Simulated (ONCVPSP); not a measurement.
Transferability test, ONCV potential for hafnium

ONCVPSP 4.0.1 input, shortened (lines: element, Z, core and valence counts, functional; n l f; lmax; l rc ep ncon nbas qcut; lloc lpopt rc5 dvloc0; l nproj debl; icmod fcfact rcfact), PW91, scalar-relativistic:

```
  Hf 72.00   10    4  -109134      upf
    1    0    2.00
    2    0    2.00
    2    1    6.00
    3    0    2.00
    3    1    6.00
    3    2   10.00
    4    0    2.00
    4    1    6.00
    4    2   10.00
    4    3   14.00
    5    0    2.00
    5    1    6.00
    5    2    2.00
    6    0    2.00
    2
    0    1.70    0.00    4    7    6.90
    1    1.35    0.00    5    9    5.60
    2    2.45    0.00    4    9    7.50
    4    4    1.30    0.00
    0    2    3.60
    1    1    1.70
    2    2    3.10
    3    3.25    1.00
```

Energies are relative to the spin-unpolarised reference configuration 5s2 5p6 5d2 6s2; without spin polarisation the order of configurations can differ from experiment. Not all tests gave a result: 1 of 4 tests not solved or not reliable.

```tsv
valence configuration	charge	ΔE all-electron (eV)	error AE − PS (meV)
5s2 5p6 5d2 6s1	+1	8.032	-1.0
5s2 5p6 5d2 6s0	+2	22.254	+11
5s2 5p6 5d2.5 6s1.5	0	1.253	-2.2
```

Time and hardware: the ONCVPSP run behind this needed 4.4 s (wall time) on one thread (processor not recorded).
